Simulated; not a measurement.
Computed with an electronic-structure code on PBE0-D4/def2-TZVP structures; ΔE is electronic, products minus reactants. CCSD(T)/CBS adds triple-zeta CCSD(T) − MP2 to the extrapolated MP2 energy (def2 sets, frozen cores). DFT in def2-TZVPP. B3LYP here is the variant with VWN-RPA as its local correlation; programs differ in this. For Br outer-core shells are correlated without core-valence functions, which leaves a few kJ/mol of doubt a bond. Scalar relativity is left out up to krypton. Each species was taken in one conformer, which may not be the lowest.

Consider the redistribution: `CCB(C)O` + `FB([SiH3])Br` → `CCB(C)[SiH3]` + `OB(F)Br`.

`CCB(C)O`:

Cartesian coordinates in Å:
```
C -0.453 -1.124 -1.530
C 0.415 -0.153 -0.740
B -0.104 0.256 0.695
C 0.634 1.330 1.570
O -1.231 -0.302 1.220
H -0.575 -2.077 -1.005
H -0.025 -1.359 -2.508
H -1.453 -0.716 -1.712
H 1.425 -0.567 -0.615
H 0.577 0.767 -1.317
H 0.353 1.280 2.624
H 0.363 2.330 1.210
H 1.722 1.264 1.486
H -1.648 -0.929 0.621
```

`FB([SiH3])Br`:

Z-matrix (Å, degrees):
```
Si
B 1 2.027
H 1 1.487 2 108.5
H 1 1.487 2 108.5 3 118.0
H 1 1.486 2 111.9 3 -121.0
Br 2 1.923 1 119.6 3 -58.9
F 2 1.313 1 123.6 3 121.1
```

`CCB(C)[SiH3]`:

```xyz
16

C    -1.704    0.272    1.007
C    -1.213   -0.126   -0.399
B     0.342    0.063   -0.379
C     0.975    1.429   -0.788
Si    1.498   -1.510    0.179
H    -1.268   -0.366    1.780
H    -2.790    0.179    1.078
H    -1.445    1.306    1.246
H    -1.529   -1.154   -0.601
H    -1.694    0.525   -1.138
H     1.889    1.699   -0.254
H     0.276    2.270   -0.778
H     1.279    1.293   -1.840
H     1.702   -2.384   -1.017
H     0.831   -2.354    1.214
H     2.850   -1.142    0.690
```

`OB(F)Br`:

Cartesian coordinates in Å:
```
O 0.554 -0.921 -0.210
B -0.226 0.167 -0.270
F -0.866 0.435 -1.386
Br -0.448 1.363 1.227
H 0.986 -1.044 0.638
```

| level | ΔE (kJ/mol) | difference from CCSD(T)/CBS |
| --- | --- | --- |
| r2SCAN-D4 | 11.6 | -2.3 |
| B3LYP-D4 | 12.2 | -1.7 |
| ωB97X-V | 13.4 | -0.5 |
| ωB97M-V | 13.0 | -0.9 |
| B2PLYP | 15.4 | 1.5 |
| PBE | 17.1 | 3.2 |
| r2SCAN | 12.6 | -1.3 |
| PBE0 | 13.2 | -0.7 |
| B3LYP | 16.8 | 2.9 |
| HF/def2-TZVPP | 9.0 | -4.9 |
| CCSD/def2-TZVPP | 12.3 | -1.6 |
| CCSD(T)/def2-TZVPP | 13.3 | -0.6 |
| MP2/def2-QZVPP | 11.6 | -2.3 |
| SCS-MP2/def2-QZVPP | 12.4 | -1.5 |
| MP2/CBS(def2) | 11.9 | -2.0 |
| CCSD/CBS(def2) | 12.8 | -1.1 |
| CCSD(T)/CBS | 13.9 | 0 |

Largest T1 diagnostic among the species: 0.012.

The D4 term adds −4.6 kJ/mol with B3LYP and −2.8 kJ/mol with PBE0; it sums over pairs of atoms, weighted by their polarisabilities, and B3LYP, whose exchange is more repulsive, gets the larger term. From PBE to PBE0 (25 % exact exchange), in def2-TZVPP and without D4, ΔE moves by −3.9 kJ/mol.

CCSD(T)/CBS has its own doubt, a few kJ/mol and more with outer-core shells, so smaller differences from it don't rank the levels.

Wall times of runs on species here (5 to 16 atoms): PBE0-D4/def2-TZVPP single point (4 runs), 1.1 to 4.4 s each; r2SCAN-D4/def2-TZVPP single point (4 runs), 1.8 to 6 s each; wB97X-V/def2-TZVPP single point (4 runs), 2.8 to 12 s each; wB97M-V/def2-TZVPP single point (4 runs), 4 to 16 s each; PBE0-D4/def2-TZVP relaxation (4 runs), 11 s to 2.1 min each; CCSD(T)/def2-TZVPP single point (4 runs), 14 s to 10 min each. They ran on 2 to 4 threads of various Arm Neoverse and Intel Xeon processors (where recorded). Some hosts were shared, so the times are rough. The program was a development build.
